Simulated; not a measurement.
Consider the substitution at a C–S bond: `B[SiH2]CS` + NH₃ → `B[SiH2]CN` + H₂S.

Computed with an electronic-structure code on PBE0-D4/def2-TZVP structures; ΔE is electronic, products minus reactants. CCSD(T)/CBS is the MP2 limit (def2-TZVPP, def2-QZVPP) plus CCSD(T) − MP2 in def2-TZVPP, frozen cores. This one scheme is used for every species. Functionals use def2-TZVPP. B3LYP here is the variant with VWN-RPA as its local correlation; programs differ in this. Each species was taken in one conformer, which may not be the lowest.

Question: Is it downhill or uphill in electronic energy at CCSD(T)/CBS, and by how much? (Estimate.)

Answer: the program gave: Uphill: ΔE = +9.3 kcal/mol.

Question: What do these levels give: r2SCANh-D4, CAM-B3LYP-D4, BLYP, B3LYP, CAM-B3LYP, RPA@PBE/def2-TZVPP? (An estimate is asked.)

Answer: the program gave: r2SCANh-D4 8.9, CAM-B3LYP-D4 7.5, BLYP 7.5, B3LYP 7.5, CAM-B3LYP 7.1, RPA@PBE/def2-TZVPP 7.5 kcal/mol.

Largest T1 diagnostic among the species: 0.011.

In def2-TZVPP, CCSD(T) changes the Hartree–Fock value by +1.3 kcal/mol (the triples alone add +0.4 kcal/mol) and MP2 changes it by +2.7 kcal/mol. Leaving LDA and LC-ωPBE aside and taking each functional with its dispersion term where it has one, the values, not all of them listed here, spread over 1.5 kcal/mol, from CAM-B3LYP-D4 to PBE-QIDH. LDA lies −1.1 kcal/mol from PBE without D4.

Wall times of runs on species here (3 to 12 atoms): PBE0-D4/def2-TZVPP single point (4 runs), 0.25 to 6 s each; r2SCANh-D4/def2-TZVPP single point (4 runs), 0.4 to 10 s each; PBE0-D4/def2-TZVP relaxation (4 runs), 0.6 s to 1.7 min each; CCSD(T)/def2-TZVPP single point (4 runs), 0.3 s to 11 min each. They ran on 2 threads of AMD EPYC 7R13 or Arm Neoverse V1 (where recorded). Some hosts were shared, and the program was a development build.
